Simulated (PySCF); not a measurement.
Cartesian coordinates (Å):
SMILES: [NH+]C=O
```xyz
5

N      0.8139    -0.1460    -0.4290
C     -0.4032     0.1102    -0.0125
O     -0.9905     1.1942    -0.0939
H      1.6055    -0.4185     0.1664
H     -1.0256    -0.7399     0.3689
```
Charge +1, spin multiplicity 3.

### Question
What is the computed total energy and highest occupied spin orbital (PBE0-D3(BJ)/def2-TZVP (PySCF))?

### Answer

The total energy is -168.6979 Ha and the highest occupied spin orbital comes out as -17.08 eV.
